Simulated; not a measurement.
Neutral ruthenium, 44 electrons, occupied as [Kr] 4d7 5s1. Method: Dirac Kohn-Sham, PBEsol, spin-unpolarised, spherical densities, finite nucleus; open shells are shared between the two j in proportion to 2j + 1; Fermi nuclear charge, rms radius 4.4809 fm; computed with a radial shooting solver on a logarithmic mesh with Libxc functionals.

Unscreened Slater integrals over Kohn-Sham orbitals (hartree). Large and small components are both included.

F0(5s1/2,5s1/2): 0.26957
F0(5s1/2,4d5/2): 0.32951
G2(5s1/2,4d5/2): 0.067074
F0(5s1/2,4d3/2): 0.33045
G2(5s1/2,4d3/2): 0.065017
F0(5s1/2,4p3/2): 0.34637
G1(5s1/2,4p3/2): 0.019245
F0(4d5/2,4d5/2): 0.53724
F2(4d5/2,4d5/2): 0.25813
F4(4d5/2,4d5/2): 0.16559
F0(4d5/2,4d3/2): 0.54151
F2(4d5/2,4d3/2): 0.26041
G2(4d5/2,4d3/2): 0.26031
G4(4d5/2,4d3/2): 0.16708
F0(4d5/2,4p3/2): 0.63326
F2(4d5/2,4p3/2): 0.29750
G1(4d5/2,4p3/2): 0.36716
G3(4d5/2,4p3/2): 0.22201
F0(4d3/2,4d3/2): 0.54587
F2(4d3/2,4d3/2): 0.26279
F0(4d3/2,4p3/2): 0.63981
F2(4d3/2,4p3/2): 0.30242
G1(4d3/2,4p3/2): 0.37470
G3(4d3/2,4p3/2): 0.22668
F0(4p3/2,4p3/2): 0.79109
F2(4p3/2,4p3/2): 0.41385

The calculation behind this took 0.15 s of wall time on one thread (processor not recorded).
